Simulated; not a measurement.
Program: an electronic-structure code.

input.yaml

```yaml
crystal:
  lattice:
    - [0.0, 5.43, 5.43]
    - [5.43, 0.0, 5.43]
    - [5.43, 5.43, 0.0]
  atoms:
    - { symbol: Si, position: [0.01734886, -0.02762249, -0.00716065] }
    - { symbol: Si, position: [0.13422389, 0.10875678, 0.11316866] }
    - { symbol: Si, position: [0.00731709, 0.0015781, 0.48606161] }
    - { symbol: Si, position: [0.13179684, 0.11759912, 0.61896595] }
    - { symbol: Si, position: [-0.00426653, 0.47700097, -0.01797168] }
    - { symbol: Si, position: [0.14925149, 0.59758993, 0.10458871] }
    - { symbol: Si, position: [0.0143902, 0.49214809, 0.47940427] }
    - { symbol: Si, position: [0.1161264, 0.6285244, 0.61512913] }
    - { symbol: Si, position: [0.5020904, 0.00249418, -0.0071717] }
    - { symbol: Si, position: [0.6437249, 0.10838915, 0.11310391] }
    - { symbol: Si, position: [0.50517477, 0.00150093, 0.48597677] }
    - { symbol: Si, position: [0.63465541, 0.11286687, 0.61780025] }
    - { symbol: Si, position: [0.54559259, 0.47673976, -0.01829602] }
    - { symbol: Si, position: [0.56725954, 0.65554342, 0.2113242] }
    - { symbol: Si, position: [0.47595753, 0.47935624, 0.56877448] }
    - { symbol: Si, position: [0.64053357, 0.62850755, 0.61484169] }
    - { symbol: C, position: [0.72848266, 0.4659922, 0.07714332] }
magnetization:
  spin_polarized: true
basis:
  ecutwfc: 420.0
kpoints:
  mp_grid: { grid: [2, 2, 2] }
hamiltonian:
  xc: pbe
  dispersion: d3bj
  pseudopotentials: { kind: paw, paw: { folder: soft_1 } }
scf:
  occupations: { method: gaussian, width: 0.02 }
  lower_state_search: "off"
  max_iter: 74
neb:
  images: 5
  f_tol: 0.05
  initial_path: idpp
  max_iterations: 8
  final_atoms:
    - { symbol: Si, position: [0.01734886, -0.02762249, -0.00716065] }
    - { symbol: Si, position: [0.13422389, 0.10875678, 0.11316866] }
    - { symbol: Si, position: [0.00731709, 0.0015781, 0.48606161] }
    - { symbol: Si, position: [0.13179684, 0.11759912, 0.61896595] }
    - { symbol: Si, position: [-0.00426653, 0.47700097, -0.01797168] }
    - { symbol: Si, position: [0.14925149, 0.59758993, 0.10458871] }
    - { symbol: Si, position: [0.0143902, 0.49214809, 0.47940427] }
    - { symbol: Si, position: [0.1161264, 0.6285244, 0.61512913] }
    - { symbol: Si, position: [0.5020904, 0.00249418, -0.0071717] }
    - { symbol: Si, position: [0.6437249, 0.10838915, 0.11310391] }
    - { symbol: Si, position: [0.50517477, 0.00150093, 0.48597677] }
    - { symbol: Si, position: [0.63465541, 0.11286687, 0.61780025] }
    - { symbol: Si, position: [0.54559259, 0.47673976, -0.01829602] }
    - { symbol: Si, position: [0.56725954, 0.65554342, 0.2113242] }
    - { symbol: Si, position: [0.47595753, 0.47935624, 0.56877448] }
    - { symbol: Si, position: [0.64053357, 0.62850755, 0.61484169] }
    - { symbol: C, position: [0.72848266, 0.4659922, 0.07714332] }
  order_check: true
```

Run as:

```bash
$ dft run input.yaml --threads 2 --pin off --max-ram 5120MiB --backend cpu --events-out ev --progress --plain --runs-dir out
```

Q: What does the program answer?

A: The program refused the input.

```
Error: invalid value for `neb.final_atoms`: is identical to crystal.atoms — the two endpoints must differ for a path to exist
```

The PBE-D3(BJ) path search behind this (17 atoms in its input) lasted 0.02 s of wall time on 2 threads of Arm Neoverse V2. The host was shared with other jobs. The program was a development build.
